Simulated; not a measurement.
All-electron atom: Hg3+ in [Kr] 4d10 4f14 5s2 5p5.75 5d9 6s0.25 (fractional occupations, a model configuration).

All-electron calculation, scalar-relativistic Kohn-Sham, PBE, spin-polarised, spherical densities, point nucleus; open shells are filled with parallel spins first (spin-orbit coupling, left out, can overturn this in heavy ions). Program: a radial shooting solver on a logarithmic mesh with Libxc functionals.

Energy parts (eV):
total: -533879.67
kinetic: 599509.50
electron-nucleus: -1327478.67
Hartree: 204134.99
exchange-correlation: -10045.49

Orbitals (lengths in bohr, moments of r in powers of bohr; <r^-3> diverges for s and p1/2):
| orbital | occ. | eigenvalue (eV) | <r^2> | <r^-3> |
|---|---|---|---|---|
| 1s up | 1 | -83224.94 | 0.0003805 | - |
| 1s down | 1 | -83224.90 | 0.0003805 | - |
| 2s up | 1 | -14779.85 | 0.005793 | - |
| 2s down | 1 | -14779.74 | 0.005793 | - |
| 2p up | 3 | -12747.54 | 0.004898 | 26790 |
| 2p down | 3 | -12747.44 | 0.004898 | 26790 |
| 3s up | 1 | -3535.018 | 0.03732 | - |
| 3s down | 1 | -3534.957 | 0.03732 | - |
| 3p up | 3 | -2947.982 | 0.03848 | 6158 |
| 3p down | 3 | -2947.914 | 0.03848 | 6158 |
| 3d up | 5 | -2331.118 | 0.03187 | 759.0 |
| 3d down | 5 | -2331.023 | 0.03187 | 759.0 |
| 4s up | 1 | -805.6256 | 0.1798 | - |
| 4s down | 1 | -805.4912 | 0.1798 | - |
| 4p up | 3 | -613.2006 | 0.2056 | 1493 |
| 4p down | 3 | -613.0703 | 0.2056 | 1493 |
| 4d up | 5 | -385.0977 | 0.2327 | 161.5 |
| 4d down | 5 | -384.9457 | 0.2326 | 161.5 |
| 4f up | 7 | -132.2250 | 0.2806 | 31.73 |
| 4f down | 7 | -132.0186 | 0.2799 | 31.77 |
| 5s up | 1 | -154.3397 | 0.9061 | - |
| 5s down | 1 | -153.5206 | 0.9042 | - |
| 5p up | 3 | -102.3746 | 1.200 | 263.3 |
| 5p down | 2.75 | -101.4320 | 1.198 | 264.4 |
| 5d up | 5 | -43.9910 | 2.178 | 17.72 |
| 5d down | 4 | -42.9896 | 2.190 | 17.71 |
| 6s up | 0.25 | -34.9687 | 5.447 | - |
| 6s down | 0 | -34.2564 | 5.506 | - |

The highest occupied level is 6s up at -34.969 eV. The density falls to 0.001 e/bohr^3 at r = 3.31 bohr.

The run behind this took 0.33 s of wall time on one thread (processor not recorded).
